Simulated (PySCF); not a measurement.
IK (SMILES [K][I]), singlet, at a GFN2-xTB geometry (such geometries of metal compounds can be far from the true shape) (core potentials on I); PBE0/def2-SVP, SS(V)PE(tetrahydrofuran) in PySCF.

Input for PySCF:
```python
from pyscf import gto, scf, dft, solvent

mol = gto.Mole()
mol.atom = '''
    K    -0.00000000   -0.00000000   -2.32381778
    I     0.00000000    0.00000000    0.83306675
'''
mol.basis = 'def2-svp'
mol.ecp = {'I': 'def2-svp'}
mol.verbose = 4
mol.build()

mf = dft.RKS(mol)
mf.xc = 'pbe0'
mf = mf.PCM()
mf.with_solvent.method = 'SS(V)PE'
mf.with_solvent.eps = 7.4257
mf.kernel()
```

It wrote (shortened):

```
PySCF version 2.14.0

[INPUT] verbose = 4
[INPUT] num. atoms = 2
[INPUT] num. electrons = 44
[INPUT] charge = 0
[INPUT] spin (= nelec alpha-beta = 2S) = 0
[INPUT] symmetry False subgroup None
[INPUT] Mole.unit = angstrom
[INPUT] Symbol           X                Y                Z      unit          X                Y                Z       unit  Magmom
[INPUT]  1 K      0.000000000000   0.000000000000  -2.323817780000 AA    0.000000000000   0.000000000000  -4.391379167595 Bohr   0.0
[INPUT]  2 I      0.000000000000   0.000000000000   0.833066750000 AA    0.000000000000   0.000000000000   1.574268000982 Bohr   0.0

nuclear repulsion = 79.6225433012591
number of shells = 20
number of NR pGTOs = 112
number of NR cGTOs = 50
basis = def2-svp
ecp = {'I': 'def2-svp'}

******** <class 'pyscf.solvent._attach_solvent.PCMRKS'> ********
method = PCMRKS
initial guess = minao
damping factor = 0
level_shift factor = 0
DIIS = <class 'pyscf.scf.diis.CDIIS'>
diis_start_cycle = 1
diis_space = 8
diis_damp = 0
SCF conv_tol = 1e-09
SCF conv_tol_grad = None
SCF max_cycles = 50
direct_scf = True
direct_scf_tol = 1e-13
XC library pyscf.dft.libxc version 7.1.2
    S. Lehtola, C. Steigemann, M. J. T. Oliveira, and M. A. L. Marques,  SoftwareX 7, 1–5 (2018)
XC functionals = pbe0
    C. Adamo and V. Barone,  J. Chem. Phys. 110, 6158 (1999)
    M. Ernzerhof and G. E. Scuseria,  J. Chem. Phys. 110, 5029 (1999)
radial grids:
    Treutler-Ahlrichs [JCP 102, 346 (1995); DOI:10.1063/1.469408] (M4) radial grids

becke partition: Becke, JCP 88, 2547 (1988); DOI:10.1063/1.454033
pruning grids: <function nwchem_prune>
grids dens level: 3
symmetrized grids: False
atomic radii adjust function: <function treutler_atomic_radii_adjust>
small_rho_cutoff = 0
******** <class 'pyscf.solvent.pcm.PCM'> (In testing) ********

WARN: PCM is an experimental feature. It is still in testing.
Features and APIs may be changed in the future.

lebedev_order = 29 (302 grids per sphere)
eps = 7.4257
frozen = False
Set gradient conv threshold to 3.16228e-05
Initial guess from minao.
tot grids = 42000
PCM E_diel = -0.261515611934512
Solvent Energy = -0.261515611934512
init E= -866.414385623192
  HOMO = -0.858947416865614  LUMO = -0.180508179839597  gap/eV = 18.46127
PCM E_diel = -0.0391319617399748
Solvent Energy = -0.0391319617399748
cycle= 1 E= -896.078761834122  delta_E= -29.7  |g|= 2.83  |ddm|= 8.28

WARN: HOMO 0.0233525887092923 == LUMO 0.0233525887093225

PCM E_diel = -0.670545864696914
Solvent Energy = -0.670545864696914
cycle= 2 E= -894.332595227127  delta_E= 1.75  |g|= 2.68  |ddm|= 14.2
  HOMO = -0.446996191131672  LUMO = -0.0675169728238316  gap/eV = 10.32616
PCM E_diel = -0.0378170482373448
Solvent Energy = -0.0378170482373448
cycle= 3 E= -897.313052410927  delta_E= -2.98  |g|= 0.679  |ddm|=   13
  HOMO = -0.204833663319528  LUMO = -0.0360675854403212  gap/eV = 4.59236
PCM E_diel = -0.0278054223822122
Solvent Energy = -0.0278054223822122
cycle= 4 E= -897.493728242813  delta_E= -0.181  |g|= 0.0827  |ddm|= 1.77
  HOMO = -0.221533089387396  LUMO = -0.032194005226188  gap/eV = 5.15218
PCM E_diel = -0.027856906850144
Solvent Energy = -0.027856906850144
cycle= 5 E= -897.494695301443  delta_E= -0.000967  |g|= 0.026  |ddm|= 0.0961
  HOMO = -0.229822490845274  LUMO = -0.0328976513697512  gap/eV = 5.35860
PCM E_diel = -0.028229903629006
Solvent Energy = -0.028229903629006
cycle= 6 E= -897.494955418308  delta_E= -0.00026  |g|= 0.00177  |ddm|= 0.0581
  HOMO = -0.230108710995419  LUMO = -0.0327770905807654  gap/eV = 5.36967
PCM E_diel = -0.0283211209643312
Solvent Energy = -0.0283211209643312
cycle= 7 E= -897.494956694941  delta_E= -1.28e-06  |g|= 0.000443  |ddm|= 0.00395
  HOMO = -0.230144777617108  LUMO = -0.0327538678755275  gap/eV = 5.37128
PCM E_diel = -0.0283180696559582
Solvent Energy = -0.0283180696559582
cycle= 8 E= -897.494956773511  delta_E= -7.86e-08  |g|= 7.9e-05  |ddm|= 0.000822
  HOMO = -0.230157383456657  LUMO = -0.0327475521660006  gap/eV = 5.37180
PCM E_diel = -0.0283209979195647
Solvent Energy = -0.0283209979195647
cycle= 9 E= -897.494956776492  delta_E= -2.98e-09  |g|= 6.54e-06  |ddm|= 0.000219
  HOMO = -0.230155731065801  LUMO = -0.0327456672996149  gap/eV = 5.37180
PCM E_diel = -0.0283214043870792
Solvent Energy = -0.0283214043870792
cycle= 10 E= -897.494956776526  delta_E= -3.43e-11  |g|= 1.55e-06  |ddm|= 2.93e-05
  HOMO = -0.230155025692641  LUMO = -0.0327456136471937  gap/eV = 5.37178
PCM E_diel = -0.0283213841363895
Solvent Energy = -0.0283213841363895
Extra cycle  E= -897.494956776526  delta_E= 2.27e-13  |g|= 1.29e-06  |ddm|= 6.1e-06
converged SCF energy = -897.494956776526
```
